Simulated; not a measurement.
Ionisation ladder of gold, from Au XLV to Au LXVI. Each ion is in the ground configuration listed by NIST, and IE = E(next ion) - E(this ion). Calculated with a radial shooting solver on a logarithmic mesh with Libxc functionals: scalar-relativistic Kohn-Sham, exchange-only LDA, spin-polarised, spherical densities, point nucleus; open shells are filled with parallel spins first (spin-orbit coupling, left out, can overturn this in heavy ions).

Au XLV: configuration [Ar] 3d10 4s2 4p5; E (hartree) -17699.2385; IE, Delta-SCF (eV) 2358.1; -e(HOMO) (eV) 2330.2; HOMO 4p down; IE, NIST (eV) 2320; kind theory; error (eV) +38.1
Au XLVI: configuration [Ar] 3d10 4s2 4p4; E (hartree) -17612.5788; IE, Delta-SCF (eV) 2416.2; -e(HOMO) (eV) 2388.8; HOMO 4p down; IE, NIST (eV) 2383; kind theory; error (eV) +33.2
Au XLVII: configuration [Ar] 3d10 4s2 4p3; E (hartree) -17523.7861; IE, Delta-SCF (eV) 2490.9; -e(HOMO) (eV) 2462.1; HOMO 4p up; IE, NIST (eV) 2443; kind theory; error (eV) +47.9
Au XLVIII: configuration [Ar] 3d10 4s2 4p2; E (hartree) -17432.2458; IE, Delta-SCF (eV) 2551.2; -e(HOMO) (eV) 2522.5; HOMO 4p up; IE, NIST (eV) 2640; kind theory; error (eV) -88.8
Au XLIX: configuration [Ar] 3d10 4s2 4p1; E (hartree) -17338.4918; IE, Delta-SCF (eV) 2610.7; -e(HOMO) (eV) 2582.5; HOMO 4p up; IE, NIST (eV) 2708; kind theory; error (eV) -97.3
Au L: configuration [Ar] 3d10 4s2; E (hartree) -17242.5509; IE, Delta-SCF (eV) 2882.4; -e(HOMO) (eV) 2855.0; HOMO 4s; IE, NIST (eV) 2870; kind theory; error (eV) +12.4
Au LI: configuration [Ar] 3d10 4s1; E (hartree) -17136.6234; IE, Delta-SCF (eV) 2950.4; -e(HOMO) (eV) 2922.7; HOMO 4s up; IE, NIST (eV) 2941; kind semi-emp.; error (eV) +9.4
Au LII: configuration [Ar] 3d10; E (hartree) -17028.1975; IE, Delta-SCF (eV) 4914.9; -e(HOMO) (eV) 4848.8; HOMO 3d; IE, NIST (eV) 4888; kind exp.; error (eV) +26.9
Au LIII: configuration [Ar] 3d9; E (hartree) -16847.5797; IE, Delta-SCF (eV) 5053.1; -e(HOMO) (eV) 4986.5; HOMO 3d down; IE, NIST (eV) 5013; kind theory; error (eV) +40.1
Au LIV: configuration [Ar] 3d8; E (hartree) -16661.8816; IE, Delta-SCF (eV) 5192.3; -e(HOMO) (eV) 5125.3; HOMO 3d down; IE, NIST (eV) 5156; kind theory; error (eV) +36.3
Au LV: configuration [Ar] 3d7; E (hartree) -16471.0668; IE, Delta-SCF (eV) 5332.4; -e(HOMO) (eV) 5265.0; HOMO 3d down; IE, NIST (eV) 5307; kind theory; error (eV) +25.4
Au LVI: configuration [Ar] 3d6; E (hartree) -16275.1044; IE, Delta-SCF (eV) 5473.1; -e(HOMO) (eV) 5405.4; HOMO 3d down; IE, NIST (eV) 5452; kind theory; error (eV) +21.1
Au LVII: configuration [Ar] 3d5; E (hartree) -16073.9716; IE, Delta-SCF (eV) 5655.0; -e(HOMO) (eV) 5585.0; HOMO 3d up; IE, NIST (eV) 5594; kind theory; error (eV) +61.0
Au LVIII: configuration [Ar] 3d4; E (hartree) -15866.1528; IE, Delta-SCF (eV) 5801.4; -e(HOMO) (eV) 5730.8; HOMO 3d up; IE, NIST (eV) 5846; kind theory; error (eV) -44.6
Au LIX: configuration [Ar] 3d3; E (hartree) -15652.9561; IE, Delta-SCF (eV) 5948.7; -e(HOMO) (eV) 5877.6; HOMO 3d up; IE, NIST (eV) 5994; kind theory; error (eV) -45.3
Au LX: configuration [Ar] 3d2; E (hartree) -15434.3463; IE, Delta-SCF (eV) 6096.8; -e(HOMO) (eV) 6025.4; HOMO 3d up; IE, NIST (eV) 6156; kind theory; error (eV) -59.2
Au LXI: configuration [Ar] 3d1; E (hartree) -15210.2937; IE, Delta-SCF (eV) 6245.5; -e(HOMO) (eV) 6173.8; HOMO 3d up; IE, NIST (eV) 6305; kind theory; error (eV) -59.5
Au LXII: configuration [Ar]; E (hartree) -14980.7773; IE, Delta-SCF (eV) 6861.6; -e(HOMO) (eV) 6800.0; HOMO 3p; IE, NIST (eV) 6724; kind theory; error (eV) +137.6
Au LXIII: configuration [Ne] 3s2 3p5; E (hartree) -14728.6166; IE, Delta-SCF (eV) 6992.6; -e(HOMO) (eV) 6931.3; HOMO 3p down; IE, NIST (eV) 6854; kind theory; error (eV) +138.6
Au LXIV: configuration [Ne] 3s2 3p4; E (hartree) -14471.6419; IE, Delta-SCF (eV) 7121.6; -e(HOMO) (eV) 7061.4; HOMO 3p down; IE, NIST (eV) 6997; kind theory; error (eV) +124.6
Au LXV: configuration [Ne] 3s2 3p3; E (hartree) -14209.9273; IE, Delta-SCF (eV) 7290.6; -e(HOMO) (eV) 7226.9; HOMO 3p up; IE, NIST (eV) 7130; kind theory; error (eV) +160.6
Au LXVI: configuration [Ne] 3s2 3p2; E (hartree) -13942.0011; IE, Delta-SCF (eV) 7424.6; -e(HOMO) (eV) 7361.2; HOMO 3p up; IE, NIST (eV) 7760; kind theory; error (eV) -335.4

Reference values: NIST Atomic Spectra Database (exp. = measured, semi-emp. = semi-empirical, theory = theoretical value adopted there). The ionisation energy per charge of the ion left behind rises most, in proportion, at Au LII ([Ar] 3d10), from 57.851 to 94.517 eV. Open shells are spherical and high-spin; term and fine-structure splittings are not resolved. Spin-orbit splitting is averaged out at the scalar-relativistic level.

Cost: 23 timed runs behind this needed 0.11 to 0.2 s of wall time each (median 0.15 s), on one thread (processor not recorded).
